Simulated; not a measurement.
Q: Hs IV, 105 electrons, occupied as [Rn] 5f14 6d4 7p1 (not the ground configuration). Calculated with a radial shooting solver on a logarithmic mesh with Libxc functionals: scalar-relativistic Kohn-Sham, SOGGA, spin-unpolarised, spherical densities, finite nucleus; Fermi nuclear charge, rms radius 5.97 fm (estimated from 0.836 A^(1/3) + 0.57 fm). Some entries of the table are withheld. Estimate them.

orbital  occ.  eigenvalue (eV)  <r^2> (bohr^2)  <1/r> (bohr^-1)
1s          2        -174104.7       0.0001599            170.5
2s          2        -34840.20        0.002336            40.29
2p          6        -26858.71        0.002341            29.84
3s          2        -9260.702         0.01512            14.50
3p          6        -7118.656         0.01764            11.65
3d         10        -5712.814         0.01498            10.55
4s          2        -2608.175         0.06775            6.351
4p          6        -1913.785         0.08400            5.267
4d         10        -1378.362         0.09058              (1)
4f         14        -865.8374         0.08288            4.376
5s          2        -671.7886          0.2656            2.991
5p          6        -443.2377          0.3520            2.478
5d         10        -252.0813          0.4595            2.105
6s          2        -138.4550           1.165              (2)
6p          6         -80.3997           1.820            1.023
5f         14         -76.7970          0.7488            1.631
6d          4         -35.5617           3.622              (3)
7s          0         -34.5345           6.164           0.5404
7p          1         -22.7937           10.42           0.4102
7d          0         -13.1862           21.50           0.2892
6f          0         -11.4701           17.05           0.3119

A: 
(1) 4d <1/r> (bohr^-1): 4.726
(2) 6s <1/r> (bohr^-1): 1.323
(3) 6d <1/r> (bohr^-1): 0.7117

Cost: the calculation behind this took 0.27 s on one thread (processor not recorded).
